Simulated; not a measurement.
Values are calculated unless marked as measured or tabulated.
The bohrium ion Bh+ inside a hard spherical wall (all orbitals vanish at R), configuration held at [Rn] 5f14 6d4 7s2 and not refilled when levels cross. Level of theory: scalar-relativistic Kohn-Sham, LDA (Slater exchange, VWN5 correlation), spin-polarised, spherical densities, point nucleus; open shells are filled with parallel spins first (spin-orbit coupling, left out, can overturn this in heavy ions) (a radial shooting solver on a logarithmic mesh with Libxc functionals). Eigenvalues in eV for spin up, with the zero of energy where the potential of the charges vanishes at infinity; a dash marks a level that is unbound or too diffuse for the functional's potential to be trusted. A positive occupied level is held by the wall or, in an anion where self-interaction has pushed it up, behind a barrier. The pressure on the wall is -dE/dV.

R (bohr)  E (hartree)  kinetic (hartree)    e(6p)    e(5f)    e(7s)    e(6d)  e(7p, empty)  e(7d, empty)  pressure (GPa)
free      -41548.9632          53603.566  -54.041  -45.907  -15.975  -14.041        -7.508        -2.168               0
15        -41548.9632          53603.567  -54.041  -45.907  -15.975  -14.041        -7.508        -2.116        < 0.0001
12        -41548.9632          53603.567  -54.040  -45.907  -15.975  -14.041        -7.507        -1.943        < 0.0001
8         -41548.9628          53603.573  -54.018  -45.884  -15.956  -14.021        -7.387        -0.410          0.0271
7         -41548.9607          53603.598  -53.939  -45.802  -15.888  -13.950        -7.122         0.991           0.206
6         -41548.9493          53603.712  -53.630  -45.475  -15.602  -13.672        -6.304         3.834            1.54
5         -41548.8884          53604.180  -52.582  -44.345  -14.486  -12.697        -3.793        10.138            11.6
3         -41546.6808          53615.234  -40.516  -30.551    8.280    1.938        34.564        71.874            1120
2.5       -41542.7538          53632.881  -28.514  -17.386   38.932   18.953        79.023        130.81            4960
2         -41529.1999          53689.262    3.171   12.429   123.05   63.899        189.03        264.51           29100

Cost: 10 timed runs behind this needed 0.37 to 0.47 s of wall time each (median 0.4 s), on one thread (processor not recorded).
